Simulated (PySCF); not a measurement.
Ga(Me)3(NH3) (C3H12GaN), SMILES N.[CH3][Ga]([CH3])[CH3] (of its parts, which are bonded in the computed structure), neutral, multiplicity 1.

The structure is a stationary point at B3LYP-D3(BJ)/def2-SVP. The isomer is the one that the SMILES or the coordinates give; other isomers of the formula were not compared.

Calculation: CAM-B3LYP/def2-TZVP in PySCF.

Gas-phase values at a fixed geometry.

- total energy: -2101.26379 hartree
- point group: C3v
- highest occupied level: -8.07 eV
- lowest empty level: 0.71 eV
- orbital gap: 8.79 eV
- dipole moment: 4.48 D
- quadrupole, principal values (traceless, Buckingham form, about the centre of nuclear charge): -7.47, -7.47, 14.94 D·Å
- mean static polarisability: 77.8 bohr³ (11.53 Å³)
- polarisability, principal values: 71.9, 80.7, 80.7 bohr³
